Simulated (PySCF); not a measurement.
Predicted microwave data (PBE0-D3(BJ)/def2-SVP geometry optimisation, gas phase (PySCF 2.14.0)) for one isomer of C6H10Se:

| Quantity | Value |
| --- | --- |
| Rotational constants | A = 2665, B = 1058, C = 799.3 MHz |
| Dipole components | \|μa\| = 1.18 D, \|μb\| = 0.60 D, \|μc\| = 0.01 D |
| Inertial defect | -34.96 u·Å² |
| κ | -0.72 |

Question: Which structure is it? (One computed conformer of each.)
A. `[CH3:1][CH:2]=[C:3]=[C:4]([CH3:5])[Se:6][CH3:7]` with C3–C4–Se6–C7 -1°
B. `[CH:1]#[C:2][C@@H:3]([CH2:4][CH3:5])[CH2:6][SeH:7]` with C2–C3–C4–C5 -61°, C2–C3–C6–Se7 61°, C3–C6–Se7–H 71°
C. Se(eta1-allyl)2, `C=CC[Se]CC=C`
D. `[CH2:1]=[C:2]([Se:3][CH3:4])[CH:5]1[CH2:6][CH2:7]1` with C1–C2–Se3–C4 -6°, C1–C2–C5–C6 -148°

Answer: A. It is CC=C=C(C)[Se]C, an asymmetric top, point group C1. The candidates at the same level (rigid rotor, commonest isotopes):

| SMILES | A (MHz) | B (MHz) | C (MHz) | μa (D) | μb (D) | μc (D) | Δ (u·Å²) | point group | rotor |
| --- | --- | --- | --- | --- | --- | --- | --- | --- | --- |
| C#C[C@@H](CC)C[SeH] | 3298 | 795.5 | 673.4 | 1.25 | 1.16 | 0.15 | -38.01 | C1 | near-prolate asymmetric top |
| CC=C=C(C)[Se]C | 2665 | 1058 | 799.3 | 1.18 | 0.60 | 0.01 | -34.96 | C1 | asymmetric top |
| C=C([Se]C)C1CC1 | 3287 | 1309 | 1019 | 0.32 | 0.51 | 0.13 | -43.96 | near Cs | asymmetric top |
| C=CC[Se]CC=C | 8046 | 736.0 | 710.4 | 0.00 | 1.41 | 0.00 | -38.02 | C2 | near-prolate asymmetric top |

`C#C[C@@H](CC)C[SeH]` has B 25 % too low; `C=C([Se]C)C1CC1` has C 27 % too high; `C=CC[Se]CC=C` has A 202 % too high. No structure here is proved a minimum.

Time and hardware: 4 timed runs behind this (PBE0-D3(BJ)/def2-SVP geometry optimisation; inputs of 17 atoms) took 70 s to 6 min of wall time each, on one thread of various Arm Neoverse and Intel Xeon processors (where recorded). Some hosts were shared with other jobs, which can slow a run.
